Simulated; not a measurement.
Charge is removed step by step from the 6d5/2 level of Ts, starting from [Rn] 5f14 6d(3/2: 4, 5/2: 6) 7s2 7p5. Level of theory: Dirac Kohn-Sham, PBE, spin-unpolarised, spherical densities, point nucleus; open shells fill j = l - 1/2 first (a radial shooting solver on a logarithmic mesh with Libxc functionals). At the starting occupation the eigenvalue is -27.111 eV. Estimate the energy to remove one whole electron from this level, the eigenvalue at the end, and how far E(n) bends from a straight line.

Answer. Delta-SCF 32.756 eV; final eigenvalue -38.660 eV; the deviation from the straight line is -1.446 eV at 0.5 electron removed, the largest on the grid computed. Slater's transition state (half an electron removed) gives 32.691 eV. Integrating minus the eigenvalue over the occupation (Janak's theorem) gives 32.756 eV. The mean slope of the eigenvalue, de/dn, is 11.5 eV per electron.

Time and hardware: 9 timed runs behind this took 0.31 to 0.33 s of wall time each (median 0.31 s), on one thread (processor not recorded).
